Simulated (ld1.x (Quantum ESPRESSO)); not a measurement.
# Which change was made? (Po, TM)

ld1.x (Quantum ESPRESSO) 7.5 input, shortened:

```
&input
   title='Po', zed=84., rel=1, dft='PZ', iswitch=3,
   config='[Xe] 4f14 5d10 6s2 6p2'
 /
 &inputp
   pseudotype=2, tm=.true., lloc=2,
   nlcc=.true., new_core_ps=.true.
 /
3
6S  1  0   2.00   0.00  1.50  1.50  0.0
6P  2  1   2.00   0.00  1.60  1.60  0.0
5D  3  2  10.00   0.00  1.00  1.00  0.0
 &test
   configts(1)='5d10 6s2 6p2'
 /
```

Cutoffs, loose and tight: the cutoffs (Ry, on a coarse ladder) from which the occupation-weighted sum of valence levels, in a spherical-Bessel basis at the reference potential, stays within 10 and 1 mRy of its value at 400 Ry. They do not see the model core or the augmentation charge, which bear on the density cutoff. Test errors are all-electron minus pseudo excitation energies from the reference, over the configurations 5d10 6s2 6p4; 5d10 6s2 6p3; 5d10 6s2 6p1; 5d10 6s1 6p5; 5d10 6s2 6p3.5; 5d10 6s2 6p4.3; 5d9 6s2 6p5 (two spin-polarised tests are not counted in the largest error); variants that change the core or the reference have their own tests. The largest error is taken over the tests solved by every variant that gives reliable tests at all, those not shown here included: 5d10 6s2 6p1; 5d10 6s2 6p3; 5d10 6s2 6p3.5; 5d9 6s2 6p5.

The base gives: outcome: generated; cutoff, loose: 140 Ry; cutoff, tight: 260 Ry; bound ghosts: s, p; largest test error (meV): -192.

(1) After one change the result is: outcome: generated; cutoff, loose: 300 Ry; cutoff, tight: over 300 Ry; bound ghosts: s, p; largest test error (meV): -70. Which change was it?
A. wave 6p (bound): rc 1.60 bohr becomes 6p (bound): rc 2.12 bohr
B. core [Xe] 4f14 5d10, valence charge 6; reference 6s2 6p2; waves now 6s (bound): rc 1.35 bohr; 6p (bound): rc 1.70 bohr; local potential all-electron potential smoothed inside 1.05 bohr (lloc = -1); core correction none
C. all radii but the core radius scaled by about 1.07 (s 1.60, p 1.72, d 1.08 bohr)
D. local potential all-electron potential smoothed inside 0.80 bohr (lloc = -1)
E. wave 5d (bound): rc 1.00 bohr becomes 5d (bound): rc 0.88 bohr

## Answers

(1) E. The others give: local potential all-electron potential smoothed inside 0.80 bohr (lloc = -1) → outcome: generated; cutoff, loose: 140 Ry; cutoff, tight: 260 Ry; bound ghosts: s, p, f; largest test error (meV): +57 | core [Xe] 4f14 5d10, valence charge 6; reference 6s2 6p2; waves now 6s (bound): rc 1.35 bohr; 6p (bound): rc 1.70 bohr; local potential all-electron potential smoothed inside 1.05 bohr (lloc = -1); core correction none → outcome: generated; cutoff, loose: 120 Ry; cutoff, tight: 200 Ry; bound ghosts: s, p, d; largest test error (meV): +264 | all radii but the core radius scaled by about 1.07 (s 1.60, p 1.72, d 1.08 bohr) → outcome: generated; cutoff, loose: 100 Ry; cutoff, tight: 160 Ry; bound ghosts: s, p; largest test error (meV): -263 | wave 6p (bound): rc 1.60 bohr becomes 6p (bound): rc 2.12 bohr → outcome: generated; cutoff, loose: 140 Ry; cutoff, tight: 260 Ry; bound ghosts: s, p; largest test error (meV): -331.

Timing: 6 timed runs behind this needed 1.7 to 2.3 s of wall time each (median 1.8 s), on one thread (processor not recorded).
